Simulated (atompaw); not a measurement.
**curium (Cm): one change to a PAW (atompaw) potential, before and after**

atompaw 4.2.0.5 input, output lines left out:

```
Cm 96
LDA-PW scalarrelativistic loggrid 2001 logderivrange -6 5 276
7 7 6 5 0 0
7 1 0
6 2 1
5 3 7
0 0 0
c
c
c
c
c
v
v
c
c
c
c
v
v
c
c
c
v
c
c
2
3.00 2.35 2.90 2.15
n
n
y
3.55
n
custom polynom2 7 10 vanderbiltortho sinc
3 0 ultrasoft
1.85
1.95
3.00
2.55
3.00
3.00
```

Change: all radii scaled by about 1.13 (s 2.10, p 3.40, d 3.40 bohr); local potential ultrasoft scheme with l = 3 at 0 Ry, radius 3.30 bohr; augmentation sinc compensation charge, radius 2.66 bohr; PAW radius 3.40 bohr; waves and projectors: custom polynom2 7 10 vanderbiltortho; core correction smooth core density matched at 2.44 bohr.

Cutoffs: the cutoffs (Ry, on a coarse ladder) from which the occupation-weighted sum of valence levels, in a spherical-Bessel basis at the reference potential, stays within 10 and 1 mRy of its value at 400 Ry; they do not see the model core or the augmentation charge, which bear on the density cutoff.

Task: What does the change do?

Result: The potential gets softer (18 Ry and 45 Ry → 15 Ry and 25 Ry); neither file shows a bound ghost. A larger radius leaves more room for a smooth pseudo-wave, so fewer plane waves are needed.

| quantity | base | changed |
| --- | --- | --- |
| cutoff, loose | 18 Ry | 15 Ry |
| cutoff, tight | 45 Ry | 25 Ry |
| loose cutoff by channel (10 mRy a level) | s 12 Ry, p 10 Ry, d 10 Ry | s 10 Ry, p 6 Ry, d 8 Ry |
| bound ghosts | none | none |
| lowest overlap eigenvalue by channel | s 0.36, p 1.00, d 0.81 | s 0.64, p 1.00, d 0.83 |

 The cutoffs see the waves, projectors and local potential, not the compensation charge or the core.

Cost: two timed runs behind this took 10 s of wall time each, on one thread (processor not recorded).
